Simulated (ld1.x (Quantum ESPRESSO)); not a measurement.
**Which change was made? (Np, PAW)**

- Element: Np (Z = 93)
- Generator: ld1.x (Quantum ESPRESSO) 7.5
- Type: PAW
- Functional: PBE
- Relativity: fully relativistic
- Frozen core: [Xe] 4f14 5d10
- Valence charge: 15
- Reference configuration: 5f4 6s2 6p6 6d2 7s1 7p0
- Partial waves: 6s (bound): rcut 2.10, rcutus 2.25 bohr; 7s (bound): rcut 2.10, rcutus 2.25 bohr; 6p (bound): rcut 2.30, rcutus 2.60 bohr; 7p (bound, empty): rcut 2.30, rcutus 2.60 bohr; 6d (bound): rcut 3.65, rcutus 3.95 bohr; 6d channel at 0.3 Ry: rcut 3.65, rcutus 3.95 bohr; 5f (bound): rcut 1.50, rcutus 1.75 bohr; 5f channel at 0.45 Ry: rcut 1.50, rcutus 1.75 bohr
- Local potential: all-electron potential smoothed inside 2.45 bohr (lloc = -1)
- Core correction: a·sin(br)/r model core, default radius (ld1.x builds one for every PAW set, though the input has nlcc=.false.)
- Augmentation charge: PSQ, radius 1.15 bohr

Open shells are filled in proportion to 2j + 1 (rel_dist='average').

Cutoffs, loose and tight: the cutoffs (Ry, on a coarse ladder) from which the occupation-weighted sum of valence levels, in a spherical-Bessel basis at the reference potential, stays within 10 and 1 mRy of its value at 400 Ry. They do not see the model core or the augmentation charge, which bear on the density cutoff. Test errors are all-electron minus pseudo excitation energies from the reference, over the configurations 5f4 6s2 6p6 6d1 7s2 7p0; 5f4 6s2 6p6 6d1 7s1 7p0; 5f4 6s2 6p6 6d1 7s0 7p0; 5f4 6s2 6p6 6d2 7s0 7p0; 5f4 6s2 6p5 6d1 7s2 7p0; 5f3 6s2 6p6 6d2 7s2 7p0; 5f4 6s2 6p6 6d1.5 7s1.5 7p0; variants that change the core or the reference have their own tests.

The base gives: outcome: generated; bound ghosts: not determined; largest test error (meV): -25.

After one change the result is: outcome: generated; bound ghosts: not determined; largest test error (meV): +20. Which change was it?
A. core correction a·sin(br)/r model core inside 0.92 bohr
B. core correction a·sin(br)/r model core inside 1.74 bohr
C. core correction a·sin(br)/r model core inside 1.90 bohr
D. core correction a·sin(br)/r model core inside 1.24 bohr

A. The others give: core correction a·sin(br)/r model core inside 1.24 bohr → outcome: generated; bound ghosts: not determined; largest test error (meV): +14 | core correction a·sin(br)/r model core inside 1.90 bohr → outcome: generated; bound ghosts: not determined; largest test error (meV): -19 | core correction a·sin(br)/r model core inside 1.74 bohr → outcome: generated; bound ghosts: not determined; largest test error (meV): -14.

Run times: 5 timed runs behind this took 5.2 to 7.8 s of wall time each (median 5.2 s), on one thread (processor not recorded).
